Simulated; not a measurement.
Task: Bk76+, 21 electrons, occupied as [Ar] 3d3 (the NIST ground configuration). All-electron calculation, scalar-relativistic Kohn-Sham, PBE, spin-polarised, spherical densities, finite nucleus; open shells are filled with parallel spins first (spin-orbit coupling, left out, can overturn this in heavy ions); Fermi nuclear charge, rms radius 5.82 fm (estimated from 0.836 A^(1/3) + 0.57 fm). Program: a radial shooting solver on a logarithmic mesh with Libxc functionals. Some entries of the table are withheld. Estimate them.

| orbital | occ. | eigenvalue (eV) | r(max) (bohr) |
|---|---|---|---|
| 1s up | 1 | -138443.9 | 0.007360 |
| 1s down | 1 | -138443.7 | 0.007360 |
| 2s up | 1 | -31449.06 | 0.04433 |
| 2s down | 1 | -31428.70 | 0.04432 |
| 2p up | 3 | -26793.38 | 0.03843 |
| 2p down | 3 | -26775.44 | 0.03841 |
| 3s up | 1 | -12077.42 | 0.1229 |
| 3s down | 1 | -12050.23 | 0.1230 |
| 3p up | 3 | -10758.60 | (1) |
| 3p down | 3 | -10732.56 | (2) |
| 3d up | 3 | (3) | (4) |
| 3d down | 0 | (5) | (6) |
| 4s up | 0 | -6248.028 | 0.2507 |
| 4s down | 0 | -6237.954 | 0.2510 |
| 4p up | 0 | -5729.576 | 0.2619 |
| 4p down | 0 | -5720.010 | 0.2622 |

Result: 
(1) 3p up r(max) (bohr): 0.1256
(2) 3p down r(max) (bohr): 0.1257
(3) 3d up eigenvalue (eV): -9856.819
(4) 3d up r(max) (bohr): 0.1014
(5) 3d down eigenvalue (eV): -9823.782
(6) 3d down r(max) (bohr): 0.1015

Cost: the run behind this took 0.13 s of wall time on one thread (processor not recorded).
